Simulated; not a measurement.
Reactions of CH6AlBSSe (`C[Se][AlH][BH]S`).

Program: an electronic-structure code. Geometries: PBE0-D4/def2-TZVP. ΔE: electronic, gas phase. CBS: MP2 limit from def2 TZ/QZ plus the TZ coupled-cluster correction, frozen cores. This one scheme is used for every species. Functionals use def2-TZVPP. Elements past krypton have def2 core potentials. For In, Se, Zr outer-core shells are correlated without core-valence functions, which leaves a few kJ/mol of doubt a bond. Scalar relativity is left out up to krypton. One conformer a species, not always the lowest.

```csv
reaction,ωB97M-V (kcal/mol),CCSD(T)/CBS(def2) (kcal/mol)
`C[Se][AlH][BH]S` + `N[SiH2]CO` → `N[SiH2]CBS` + `C[Se][AlH][OH]`,-68.5,-68.6
`C[Se][AlH][BH]S` + `[CH3][Zr]([OH])([OH])[OH]` → `C[Se][Zr]([OH])([OH])[OH]` + `[CH3][AlH][BH]S`,-1.9,-1.3
`C[Se][AlH][BH]S` + `C[SiH2]O` → `C[SiH2]BS` + `C[Se][AlH][OH]`,-11.9,-11.9
`C[Se][AlH][BH]S` + `BO` → `C[Se][AlH2]` + `OBBS`,0.8,1.8
`C[Se][AlH][BH]S` + dimethyl ether → `C[O][AlH][BH]S` + dimethyl selenide,-11.9,-11.7
`C[Se][AlH][BH]S` + `C[O][InH2]` → `C[Se][InH2]` + `C[O][AlH][BH]S`,-22.0,-20.8
`C[Se][AlH][BH]S` + `CC(O)F` → `C[Se]C(O)F` + `[CH3][AlH][BH]S`,37.0,38.6
`C[Se][AlH][BH]S` + `NO` → `C[Se][AlH][OH]` + `NBS`,-119.4,-119.6
`C[Se][AlH][BH]S` + `OF` → `C[Se][AlH][F]` + `OBS`,-175.9,-177.9
`C[Se][AlH][BH]S` + `[CH3][Al]([F])[F]` → `[CH3][AlH][BH]S` + `C[Se][Al]([F])[F]`,7.2,7.2
```

Largest T1 diagnostic: 0.017, for `C[O][InH2]`.

Wall-clock times of runs on species here: PBE0-D4/def2-TZVP vibrational analysis (21 runs), 3.3 s to 7.5 min each. They ran on 2 to 4 threads of various AMD EPYC, Arm Neoverse and Intel Xeon processors (where recorded), plus one NVIDIA H100 GPU for one of the runs. Some shared hosts and GPUs; development build.
